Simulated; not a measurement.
Consider the substitution at a C–C bond: `C#C[CH](C)[SnH3]` + H₂Se → `C#C[SeH]` + `C[CH2][SnH3]`.

Isolated molecules relaxed with PBE0-D4/def2-TZVP; ΔE leaves out vibrations. CBS: MP2 limit from def2 TZ/QZ plus the TZ coupled-cluster correction, frozen cores. DFT in def2-TZVPP. B3LYP here is the variant with VWN-RPA as its local correlation; programs differ in this. Elements past krypton have def2 core potentials. For Se, Sn outer-core shells are correlated without core-valence functions, which leaves a few kJ/mol of doubt a bond. Scalar relativity is left out up to krypton. Each species was taken in one conformer, which may not be the lowest.

| level | ΔE (kJ/mol) |
| --- | --- |
| PBE-D4 | 29.5 |
| B3LYP-D4 | 31.6 |
| ωB97X-V | 30.5 |
| PBE | 25.9 |
| MP2/def2-TZVPP | 29.4 |
| MP2/def2-QZVPP | 31.2 |
| SCS-MP2/def2-QZVPP | 28.2 |
| MP2/CBS(def2) | 32.4 |

(1) What does CCSD(T)/CBS give? (Estimate.)

Largest T1 diagnostic among the species: 0.012.

Answers

(1) The program gave: +31.7 kJ/mol. The listed levels differ from it by -2.2, -0.1, -1.2, -5.8, -2.3, -0.5, -3.5, 0.7 kJ/mol.

The D4 term adds +5.5 kJ/mol with B3LYP and +3.4 kJ/mol with PBE0; it sums over pairs of atoms, weighted by their polarisabilities, and B3LYP, whose exchange is more repulsive, gets the larger term.

CCSD(T)/CBS has its own doubt, a few kJ/mol and more with outer-core shells, so smaller differences from it don't rank the levels.

Wall times of runs on species here (3 to 13 atoms): PBE-D4/def2-TZVPP single point (4 runs), 0.8 to 2.2 s each on 2 to 4 threads, plus one NVIDIA H100 GPU for one of the runs; PBE0-D4/def2-TZVP vibrational analysis (3 runs), 4.5 to 83 s each on 2 to 4 threads. They ran on various AMD EPYC and Arm Neoverse processors. The hosts and some GPUs were shared, and the program was a development build.
